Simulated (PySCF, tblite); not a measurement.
C7H7NO2.
Structure used (GFN2-xTB), in Å, numbered top down from 1:
```xyz
17
C7H7NO2 angstrom
C      3.4130   -0.0220    0.1689
N      2.0175   -0.0001    0.4436
C      1.1798   -0.0129   -0.5007
C     -0.2506    0.0060   -0.2350
C     -0.7898    0.0430    1.0151
C     -2.2000    0.0445    1.1427
C     -2.9740    0.0136    0.0319
C     -2.3889   -0.0178   -1.2927
O     -2.9892   -0.0425   -2.3361
O     -1.0076   -0.0212   -1.3424
H      3.6561   -0.0455   -0.9011
H      3.8604    0.8596    0.6305
H      3.8398   -0.8968    0.6619
H      1.4550   -0.0413   -1.5629
H     -0.1345    0.0668    1.8670
H     -2.6430    0.0682    2.1276
H     -4.0509    0.0105    0.0719
```

Theory: PBE0/pcSseg-1 in PySCF (dipole) on a GFN2-xTB geometry, gas phase.

Masses are those of the commonest isotopes; rigid-rotor values at the optimised geometry. The values belong to one conformer with, in the numbering `[CH3:1]/[N:2]=[CH:3]/[c:4]1[cH:5][cH:6][cH:7][c:8](=[O:9])[o:10]1`, N2–C3–C4–C5 0°.

**Question.** What are A, B and C (MHz)?

**Answer.** Ia = 145.24, Ib = 664.42, Ic = 806.54 u·Å²; 505379 MHz·u·Å²/I gives A = 3480, B = 760.6, C = 626.6 MHz.

**Question.** What kind of rotor is it?

**Answer.** A near-prolate asymmetric top; Ray's κ = -0.906.

**Question.** What does the inertial defect say?

**Answer.** Not planar: Δ = Ic − Ia − Ib = -3.12 u·Å². For a rigid frame Δ = −2 Σ m c², so Σ m c² = 1.56 u·Å² lies off the ab plane, practically all of it from hydrogen. The atom farthest from that plane is 0.89 Å away.

**Question.** List the rotational levels J(Ka,Kc) to J = 4 (MHz).

**Answer.** Above 0(0,0):
J = 1: 1(0,1) 1387, 1(1,1) 4106, 1(1,0) 4240
J = 2: 2(0,2) 4157, 2(1,2) 6747, 2(1,1) 7149, 2(2,1) 15306, 2(2,0) 15310
J = 3: 3(0,3) 8299, 3(1,3) 10704, 3(1,2) 11508, 3(2,2) 19467, 3(2,1) 19491, 3(3,1) 33400, 3(3,0) 33400
J = 4: 4(0,4) 13800, 4(1,4) 15976, 4(1,3) 17315, 4(2,3) 25012, 4(2,2) 25085, 4(3,2) 38958, 4(3,1) 38959, 4(4,1) 58452, 4(4,0) 58452
Those of J = 1 are B + C, A + C and A + B.

**Question.** Which types of transition are allowed, and where do some lines up to J = 2 fall?

**Answer.** The dipole components are |μa| = 3.48 D, |μb| = 2.57 D, |μc| = 0.00 D; the mirror of this Cs structure is the ab plane, so μc vanishes by symmetry (the 0.01 D computed is a residue) and there are no c-type lines. Intensities carry the squares of the components, which stand as 1.00 : 0.55 (a : b). Some lines, for components of 0.1 D or more:

```
type  branch         J(Ka,Kc)    MHz  lower level (cm⁻¹)
   a       Q  2(1,1) ← 2(1,2)    402               0.225
   a       R  1(0,1) ← 0(0,0)   1387               0.000
   a       R  2(1,2) ← 1(1,1)   2640               0.137
   a       R  2(0,2) ← 1(0,1)   2770               0.046
   b       Q  1(1,0) ← 1(0,1)   2853               0.046
   a       R  2(1,1) ← 1(1,0)   2909               0.141
   b       Q  2(1,1) ← 2(0,2)   2992               0.139
   b       R  1(1,1) ← 0(0,0)   4106               0.000
   b       R  2(1,2) ← 1(0,1)   5359               0.046
   b       Q  2(2,0) ← 2(1,1)   8162               0.238
   b       Q  2(2,1) ← 2(1,2)   8559               0.225
   b       R  2(2,1) ← 1(1,0)  11065               0.141
   b       R  2(2,0) ← 1(1,1)  11204               0.137
```

**Question.** Estimate the classical rotational partition function at 10 K, 25 K and 50 K.

**Answer.** Point group Cs, symmetry number σ = 1; q = (√π/σ)·√((kT/h)³/(ABC)), k/h = 20836.6 MHz/K: 4140 at 10 K, 16400 at 25 K, 46300 at 50 K.

Its GFN2-xTB frequencies are all real (lowest 76 cm⁻¹). Constants of a rigid frame at the computed geometry: no zero-point averaging, no centrifugal distortion. A rigid rotor knows nothing of internal rotation, which can split or shift real lines. Quadrupole hyperfine structure (14N) is left out.

Wall time with 17 atoms in the input: PBE0/pcSseg-1 NMR shielding in PySCF, 38 s, on one thread of Arm Neoverse V1. The hosts were shared, so the times are rough.
